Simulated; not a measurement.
Species: BNH5F, charge 0, singlet. BNH5F (SMILES BF.N).
B3LYP-D3(BJ)/def2-TZVP minimum from the program:
```xyz
8

B     -0.4083    -0.1971     0.5347
H      0.0815    -0.8236     1.4486
H     -1.5815    -0.4176     0.3285
F     -0.0691     1.1621     0.5237
N      0.3664    -0.7876    -0.8294
H      0.0302    -0.3044    -1.6587
H      0.1995    -1.7834    -0.9425
H      1.3686    -0.6312    -0.7571
```
Charge 0, spin multiplicity 1.

Total energies in hartree. UHF or UKS for unpaired electrons; spin-orbit terms are left out. Correlated methods leave the cores frozen. No relativity. Where a partner has so few electrons that a lower coupled-cluster level is exact, that level stands in.

```tsv
species	HF/cc-pVTZ	CCSD(T)/cc-pVTZ	HF/cc-pVQZ	CCSD(T)/cc-pVQZ	CCSD(T)/cc-pVDZ	CCSDT(Q)/cc-pVDZ
1: BNH5F (SMILES BF.N)	-181.61510	-182.26509	-181.62934	-182.32325	-182.06520	-182.06669
2: B (doublet)	-24.53207	-24.59810	-24.53297	-24.60084	-24.58941	-24.58977
3: H (doublet)	-0.49981	-0.49981	-0.49995	-0.49995	-0.49928	-0.49928
4: F (doublet)	-99.40552	-99.62036	-99.41377	-99.65026	-99.52757	-99.52776
5: N (quartet)	-54.40069	-54.51471	-54.40372	-54.52482	-54.47850	-54.47866
```

### Question
Work out the atomisation energy (electronic, to ground-state atoms) in kcal/mol: take Hartree-Fock from cc-pVQZ, extrapolate the CCSD(T) correlation energy as X^-3 (X = 3, 4), and add CCSDT(Q) - CCSD(T) in cc-pVDZ. 1 hartree = 627.51 kcal/mol.

### Answer

Species 1: correlation (64·(-0.69391) - 27·(-0.64999))/37 = -0.72596; step -0.00149; E1 = -181.62934 + (-0.72596) + (-0.00149) = -182.35679
Species 2: correlation (64·(-0.06787) - 27·(-0.06603))/37 = -0.06921; step -0.00036; E2 = -24.53297 + (-0.06921) + (-0.00036) = -24.60254
Species 3: correlation (64·(0.00000) - 27·(0.00000))/37 = 0.00000; step +0.00000; E3 = -0.49995 + (0.00000) + (+0.00000) = -0.49995
Species 4: correlation (64·(-0.23649) - 27·(-0.21484))/37 = -0.25229; step -0.00019; E4 = -99.41377 + (-0.25229) + (-0.00019) = -99.66625
Species 5: correlation (64·(-0.12110) - 27·(-0.11402))/37 = -0.12627; step -0.00016; E5 = -54.40372 + (-0.12627) + (-0.00016) = -54.53015
-1·E1 +1·E2 +5·E3 +1·E4 +1·E5 = 1.05810 hartree = 664.0 kcal/mol.
